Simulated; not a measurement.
Predict a relaxed structure of In(PH3)Me3 (C₃H₁₂InP), charge 0, singlet, at PBE-D4/def2-SVP.


```csv
atom,x (Å),y (Å),z (Å)
C1,-0.2474,-1.3525,1.9092
C2,-1.8776,1.4145,-0.1232
C3,1.9020,1.3435,0.2989
In4,-0.0589,0.3725,0.5528
P5,0.1917,-1.2476,-1.8484
H6,-0.8271,-2.1782,-2.2392
H7,1.2881,-2.1595,-2.0017
H8,0.3313,-0.6342,-3.1375
H9,-0.3701,-0.9907,2.9509
H10,0.6570,-1.9922,1.8771
H11,-1.1338,-1.9684,1.6579
H12,-2.1919,2.1462,0.6491
H13,-2.7146,0.7054,-0.2798
H14,-1.6961,1.9716,-1.0639
H15,1.9437,1.9299,-0.6406
H16,2.7229,0.5987,0.2956
H17,2.0808,2.0412,1.1429
```
Point group C3v (tolerance 0.1 Å). This is one stationary point.

In the def2 sets In takes a core potential; there is no spin–orbit coupling. Another isomer (singlet) lies 0.58 eV lower at PBE0-D4/def2-TZVP; other spin states weren't run for this one.

Time and hardware: the PBE-D4/def2-SVP relaxation behind this (17 atoms in its input) took 20 s of wall time on 4 threads of Arm Neoverse V1. The host was shared with other jobs. The program was a development build.
